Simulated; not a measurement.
Two members of one family (Series AgX(CO)), computed with an electronic-structure code in the gas phase; def2 core potentials for Ag, no spin–orbit coupling. The two geometries come from different levels. Binding counts from free atoms in the multiplicity of their measured ground term, without zero-point energy. Names give formal oxidation states. A dash marks a value that wasn't run or was left out as unsound. The structures are stationary points that may keep the symmetry of their start. Remarks come from the PBE and PBE0 runs and from stability tests at other levels; not every state was tested. A HOMO above zero means that the electron is unbound at that level and held by the basis, or that self-interaction error raises the level; the energy of removing that electron tells which.

First: Ag(CO)(SiH3) (singlet, charge 0, PBE0-D4/def2-SVP geometry).

Cartesian coordinates in Å:
```
Ag 0.712 0.385 0.330
C 2.437 1.345 1.122
O 3.347 1.861 1.539
Si -1.259 -0.697 -0.580
H -1.849 -1.735 0.337
H -1.003 -1.416 -1.876
H -2.384 0.256 -0.873
```

```
               level  HOMO (eV)  LUMO (eV)  gap (eV)  vertical IE (eV)  vertical EA (eV)  vertical triplet (eV)  binding per atom (eV)
    PBE-D4/def2-TZVP      -5.67      -3.47      2.20              8.54                 –                   3.19                   3.51
 revPBE-D4/def2-TZVP      -5.58      -3.37      2.21                 –                 –                      –                   3.41
 r2SCAN-D4/def2-TZVP      -5.82      -3.31      2.51              8.48                 –                   3.13                   3.46
r2SCAN-D4/def2-TZVPD      -5.83      -3.33      2.50                 –              0.62                      –                   3.46
  PBE0-D4/def2-TZVPD      -6.48      -2.51      3.98                 –              0.58                      –                   3.39
```

Metal–donor distances: 1 × C 2.13 Å, 1 × Si 2.43 Å. Remarks: HOMO above zero (-1 doublet).

Second: Ag(CO)Me (singlet, charge 0, PBE-D4/def2-SVP geometry).

Cartesian coordinates in Å:
```
Ag 0.1823 -0.0723 -0.5830
C 0.7802 -0.2915 -2.4991
O 1.1190 -0.4105 -3.5853
C -0.4328 0.1602 1.3853
H -1.1322 -0.6494 1.6793
H -0.9520 1.1305 1.5263
H 0.4355 0.1330 2.0766
```

Problem. What does the change do? Estimate second minus first.

Solution. 
```csv
level,Δ HOMO (eV),Δ LUMO (eV),Δ gap (eV),Δ vertical IE (eV),Δ vertical EA (eV),Δ vertical triplet (eV),Δ binding per atom (eV)
PBE-D4/def2-TZVP,0.19,0.25,0.05,0.05,–,0.18,0.53
revPBE-D4/def2-TZVP,0.21,0.25,0.04,–,–,–,0.50
r2SCAN-D4/def2-TZVP,0.23,0.25,0.02,-0.02,–,0.14,0.47
r2SCAN-D4/def2-TZVPD,0.22,0.25,0.02,–,-0.39,–,0.47
PBE0-D4/def2-TZVPD,0.10,0.23,0.13,–,-0.35,–,0.48
```

Metal–donor distances: 2 × C 2.02 to 2.08 Å. Remarks: HOMO above zero (-1 doublet).

Time and hardware: 26 timed runs behind this (inputs of 7 atoms) needed 1.2 to 61 s of wall time each (median 4 s), on 4 threads of Arm Neoverse V2 or Intel Xeon at 2.5 GHz. Of these: revPBE-D4/def2-TZVP single point (2 runs), 1.2 to 1.9 s each; PBE0-D4/def2-TZVP single point (2 runs), 1.4 to 2.3 s each; r2SCAN-D4/def2-TZVP single point (6 runs), 2.4 to 61 s each; PBE0-D4/def2-TZVPD single point (4 runs), 2.1 to 24 s each; PBE0-D4/def2-SVP relaxation, 28 s; PBE-D4/def2-SVP relaxation, 38 s. Launch command: `dft run in.yaml --threads 4 --pin off --events-out ev --progress --plain --max-ram 3916MiB`. The times give a sense of scale, and aren't a controlled comparison. The hosts were shared, and the program was a development build.
